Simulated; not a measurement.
Consider the substitution at a C–C bond: `FCCC(F)(F)CF` + `NBO` → `NBOCCF` + `FCC(F)F`.

Calculated with an electronic-structure code (gas phase, PBE0-D4/def2-TZVP geometries, no zero-point term in ΔE). CBS: MP2 limit from def2 TZ/QZ plus the TZ coupled-cluster correction, frozen cores. This one scheme is used for every species. Functionals use def2-TZVPP. B3LYP here is the variant with VWN-RPA as its local correlation; programs differ in this. Each species was taken in one conformer, which may not be the lowest.

```json
{"level": "PBE-D4", "ΔE (kcal/mol)": "13.7", "difference from CCSD(T)/CBS": "-1.9"}
{"level": "PBE0-D4", "ΔE (kcal/mol)": "14.3", "difference from CCSD(T)/CBS": "-1.3"}
{"level": "B3LYP-D4", "ΔE (kcal/mol)": "13.0", "difference from CCSD(T)/CBS": "-2.6"}
{"level": "B2PLYP", "ΔE (kcal/mol)": "13.4", "difference from CCSD(T)/CBS": "-2.2"}
{"level": "PBE", "ΔE (kcal/mol)": "13.1", "difference from CCSD(T)/CBS": "-2.5"}
{"level": "PBE0", "ΔE (kcal/mol)": "13.7", "difference from CCSD(T)/CBS": "-1.9"}
{"level": "HF/def2-TZVPP", "ΔE (kcal/mol)": "11.1", "difference from CCSD(T)/CBS": "-4.5"}
{"level": "MP2/def2-TZVPP", "ΔE (kcal/mol)": "15.9", "difference from CCSD(T)/CBS": "0.3"}
{"level": "SCS-MP2/def2-TZVPP", "ΔE (kcal/mol)": "14.4", "difference from CCSD(T)/CBS": "-1.2"}
{"level": "CCSD(T)/def2-TZVPP", "ΔE (kcal/mol)": "14.9", "difference from CCSD(T)/CBS": "-0.7"}
{"level": "HF/def2-QZVPP", "ΔE (kcal/mol)": "10.9", "difference from CCSD(T)/CBS": "-4.7"}
{"level": "MP2/def2-QZVPP", "ΔE (kcal/mol)": "16.2", "difference from CCSD(T)/CBS": "0.6"}
{"level": "SCS-MP2/def2-QZVPP", "ΔE (kcal/mol)": "14.8", "difference from CCSD(T)/CBS": "-0.8"}
{"level": "HF/CBS(def2)", "ΔE (kcal/mol)": "10.9", "difference from CCSD(T)/CBS": "-4.7"}
{"level": "MP2/CBS(def2)", "ΔE (kcal/mol)": "16.6", "difference from CCSD(T)/CBS": "1.0"}
{"level": "CCSD/CBS(def2)", "ΔE (kcal/mol)": "15.2", "difference from CCSD(T)/CBS": "-0.4"}
{"level": "CCSD(T)/CBS", "ΔE (kcal/mol)": "15.6", "difference from CCSD(T)/CBS": "0"}
```

Largest T1 diagnostic among the species: 0.012.

In def2-TZVPP, CCSD(T) changes the Hartree–Fock value by +3.9 kcal/mol (the triples alone add +0.4 kcal/mol) and MP2 changes it by +4.8 kcal/mol. The D4 term adds +1.0 kcal/mol with B3LYP and +0.5 kcal/mol with PBE0; it sums over pairs of atoms, weighted by their polarisabilities, and B3LYP, whose exchange is more repulsive, gets the larger term.

CCSD(T)/CBS has its own doubt, a few kJ/mol and more with outer-core shells, so smaller differences from it don't rank the levels.

Wall times of runs on species here (7 to 14 atoms): PBE-D4/def2-TZVPP single point (4 runs), 1.4 to 8.5 s each on 2 to 4 threads, plus one NVIDIA H100 GPU for one of the runs; B3LYP-D4/def2-TZVPP single point (4 runs), 2.2 to 14 s each on 2 to 4 threads, plus one NVIDIA H100 GPU for one of the runs; MP2/def2-QZVPP single point (3 runs), 11 to 24 s each on 2 to 4 threads, plus one NVIDIA H100 GPU for one of the runs; PBE0-D4/def2-TZVP vibrational analysis (3 runs), 59 s to 4 min each on 2 threads, plus one NVIDIA H100 GPU for one of the runs. They ran on AMD EPYC 7R13 or Arm Neoverse V2 (where recorded). Some hosts and some GPUs were shared, and the program was a development build.
